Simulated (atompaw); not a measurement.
# promethium: PAW (atompaw) pseudisation with PBE, scalar-relativistic reference atom.

The input file (atompaw 4.2.0.5):

```
Pm 61
GGA-PBE scalarrelativistic loggrid 2001 logderivrange -6 5 276
6 6 5 4 0 0
6 0 1
6 1 0
5 2 1
4 3 4
0 0 0
c
c
c
c
v
v
c
c
c
v
v
c
c
v
c
2
3.00 2.45 2.85 1.55
n
n
y
0.8
n
custom rrkj gramschmidtortho besselshape
bessel
2.60
3.00
2.80
2.50
3.00
3.00
PWSCFOUT
UPFDX 0.0125d0 UPFXMIN -7.d0 UPFZMESH 61.d0
END
```

Command:

```bash
atompaw < Pm.input > Pm.log
```

Output (summary file):

```
Completed calculations for Pm (AE)

 Exchange-correlation type: GGA, Perdew-Burke-Ernzerhof

 Radial integration grid is logarithmic
 r0 =   1.1058793E-04 h =   6.7458638E-03   n =      2001 rmax =   8.0000000E+01

 Scalar relativistic calculation

 AEatom converged in  25 iterations
   nz     =  61.00
   delta  =       2.826361692998E-15

 All Electron Orbital energies:
  n  l      occupancy      energy
  1  0      2.0000000E+00 -3.3101400E+03
  2  0      2.0000000E+00 -5.3897423E+02
  3  0      2.0000000E+00 -1.1832814E+02
  4  0      2.0000000E+00 -2.4294495E+01
  5  0      2.0000000E+00 -3.7741806E+00
  6  0      1.0000000E+00 -6.5341675E-01
  2  1      6.0000000E+00 -4.8138551E+02
  3  1      6.0000000E+00 -1.0024889E+02
  4  1      6.0000000E+00 -1.8351325E+01
  5  1      6.0000000E+00 -2.3131601E+00
  6  1      0.0000000E+00 -4.1185848E-01
  3  2      1.0000000E+01 -7.5477144E+01
  4  2      1.0000000E+01 -9.9552934E+00
  5  2      1.0000000E+00 -6.2820799E-01
  4  3      4.0000000E+00 -1.0004934E+00

 Total energy
   Total                    :   -20040.48534833530721

 ---
 Completed calculations for Pm (SC)

 Exchange-correlation type: GGA, Perdew-Burke-Ernzerhof

 Radial integration grid is logarithmic
 r0 =   1.1058793E-04 h =   6.7458638E-03   n =      2001 rmax =   8.0000000E+01

 Scalar relativistic calculation

 SCatom converged in   5 iterations
   nz     =  61.00
   delta  =       9.864346425129E-16

 Valence Electron Orbital energies:
  n  l      occupancy      energy
   5  0      2.0000000E+00 -3.7741806E+00
   6  0      1.0000000E+00 -6.5341675E-01
   5  1      6.0000000E+00 -2.3131601E+00
   6  1      0.0000000E+00 -4.1185848E-01
   5  2      1.0000000E+00 -6.2820799E-01

 Total energy
   Total                    :   -20040.48534835025202
   Valence                  :     -512.57076550244039

 PAW parameters:
       lmax =            2
         rc =    3.0147036244253580
        irc =         1515
   rc_shape =    2.4623529646769131
    rc_vloc =    2.8563157082897108
    rc_core =    1.5563953941096467
   Vloc: truncated form - Vps(r)=A.sin(qr)/r for r<rc
   Projector type: RRKJ pseudization + Gram-Schmidt ortho.
   Bessel compensation charge shape zeroed at   2.4624E+00

 Number of basis functions     6
 No.   n  nodes  l      Energy         Cp coeff         Occ
  1    5    4    0   -0.3774181E+01  0.1000000E+01  0.2000000E+01
  2    6    5    0   -0.6534168E+00  0.6703292E+00  0.1000000E+01
  3    5    3    1   -0.2313160E+01  0.1000000E+01  0.6000000E+01
  4    6    4    1   -0.4118585E+00  0.5953346E+00  0.0000000E+00
  5    5    2    2   -0.6282080E+00  0.1000000E+01  0.1000000E+01
  6  999    3    2    0.8000000E+00  0.5261963E+00  0.0000000E+00

 Eigenvalues of overlap operator (in the basis of projectors):
    1        1.63245709E-01
    2        2.48343383E-01
    3        4.68176050E-01
    4        1.93377793E+00
    5        7.17788975E+00
    6        1.18231182E+01

 Orbital leakage outside PAW augmentation regions
   orb  is_core?  %out_of_sphere
   1 0    T           0.00
   2 0    T           0.00
   3 0    T           0.00
   4 0    T           0.00
   5 0    F           0.47
   6 0    F          73.56
   2 1    T           0.00
   3 1    T           0.00
   4 1    T           0.00
   5 1    F           2.38
   6 1    F          89.85
   3 2    T           0.00
   4 2    T           0.00
   5 2    F          30.01
   4 3    T           0.67

 Summary of PAW energies
   Total valence energy     :   -512.57076451501871
   Smooth energy            :     31.22414667244188
   One center               :   -543.79491118746057
   Smooth kinetic           :     13.21846183878582
   Vloc energy              :     18.73679417640059
   Smooth exch-corr         :    -12.20057937598141
   One-center xc            :   -444.08870119929350
```

The run took about 4.7 s on one core of a shared server CPU.
